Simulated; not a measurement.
Bonds to the group Y in Y-Ge(OH)3. Gas-phase values, no solvent. Each species was relaxed from one start; no search for lower structures was made at this level. Strings in code marks are SMILES.

A: Y = 2,2,2-trifluoroethyl
B: Y = tert-butyl
C: Y = vinyl
D: Y = n-butyl (`CCC[CH2][Ge]([OH])([OH])[OH]`)
E: Y = allyl (`C=C[CH2][Ge]([OH])([OH])[OH]`)

Question: Rank these by HOMO (lowest first), as CAM-B3LYP-D3(BJ)/def2-TZVP // B3LYP-D3(BJ)/def2-SVP gives it.

Answer: A (-10.54 eV), C (-9.67 eV), D (-9.57 eV), B (-9.14 eV), E (-8.61 eV)
